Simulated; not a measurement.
Gas-phase electronic energies from the program, PBE0-D4/def2-TZVP geometries. CCSD(T)/CBS is the MP2 limit (def2-TZVPP, def2-QZVPP) plus CCSD(T) − MP2 in def2-TZVPP, frozen cores. This one scheme is used for every species. Functionals use def2-TZVPP. B3LYP here is the variant with VWN-RPA as its local correlation; programs differ in this. HSE06 is defined as in plane-wave codes. Each species was taken in one conformer, which may not be the lowest.

`CO[Si](N)(F)Cl` + H₂ → `CO[SiH](N)F` + HCl  (hydrogenolysis of the Si–Cl bond)

```csv
level,ΔE (kJ/mol),difference from CCSD(T)/CBS
LDA (SPW92),87.3,-1.7
PBE-D4,89.6,0.6
revPBE-D4,95.1,6.1
BLYP-D4,90.2,1.2
r2SCAN-D4,96.2,7.2
B97M-V,92.6,3.6
B3LYP-D4,89.3,0.3
r2SCANh-D4,95.6,6.6
r2SCAN0-D4,94.5,5.5
HSE06-D4,89.5,0.5
CAM-B3LYP-D4,85.8,-3.2
ωB97M-V,91.4,2.4
B2PLYP,84.1,-4.9
PBE-QIDH,89.1,0.1
PBE,82.8,-6.2
revPBE,79.9,-9.1
BLYP,76.0,-13.0
r2SCAN,94.6,5.6
PBE0,83.6,-5.4
r2SCANh,93.7,4.7
r2SCAN0,92.4,3.4
HSE06,83.8,-5.2
BHLYP,79.7,-9.3
CAM-B3LYP,79.6,-9.4
LC-ωPBE,83.8,-5.2
RPA@PBE/def2-TZVPP,78.1,-10.9
HF/def2-SVP,69.2,-19.8
MP2/def2-SVP,83.3,-5.7
CCSD/def2-SVP,72.5,-16.5
CCSD(T)/def2-SVP,74.5,-14.5
HF/def2-TZVPP,75.3,-13.7
MP2/def2-TZVPP,93.3,4.3
SCS-MP2/def2-TZVPP,86.2,-2.8
CCSD/def2-TZVPP,80.7,-8.3
CCSD(T)/def2-TZVPP,84.3,-4.7
HF/def2-QZVPP,75.1,-13.9
MP2/def2-QZVPP,95.9,6.9
SCS-MP2/def2-QZVPP,88.9,-0.1
HF/CBS(def2),75.1,-13.9
MP2/CBS(def2),98.0,9.0
CCSD(T)/CBS,89.0,0
```

Question: What do rigid-rotor, harmonic-oscillator terms from PBE0-D4/def2-TZVP frequencies (298.15 K, 1 bar) make of the CCSD(T)/CBS value? (Best estimate.)

Answer: Computed: ΔZPE = +9.1 kJ/mol, ΔH = +94.9 kJ/mol, ΔS = 23 J/(mol·K), ΔG = +87.9 kJ/mol.

Largest T1 diagnostic among the species: 0.011.

At CCSD(T), def2-SVP lies −14.5 kJ/mol from the extrapolated value and def2-TZVPP −4.7 kJ/mol. The D4 term adds +11.1 kJ/mol with B3LYP and +6.0 kJ/mol with PBE0; it sums over pairs of atoms, weighted by their polarisabilities, and B3LYP, whose exchange is more repulsive, gets the larger term.

CCSD(T)/CBS has its own doubt, a few kJ/mol and more with outer-core shells, so smaller differences from it don't rank the levels.

Wall times of runs on species here (2 to 11 atoms): CCSD(T)/def2-QZVPP single point (2 runs), 0.15 to 0.95 s each on 2 threads; revPBE-D4/def2-TZVPP single point (4 runs), 0.1 to 2 s each on 2 to 4 threads; r2SCAN0-D4/def2-TZVPP single point (4 runs), 0.15 to 5.5 s each on 2 to 4 threads; HSE06-D4/def2-TZVPP single point, 1.8 s on 4 threads; wB97M-V/def2-TZVPP single point (4 runs), 0.15 to 12 s each on 2 to 4 threads; PBE0-D4/def2-TZVP vibrational analysis (4 runs), 0.15 s to 2.9 min each on 2 to 4 threads. The processor was Arm Neoverse V2 (where recorded). Some hosts were shared, so the times are rough. The program was a development build.
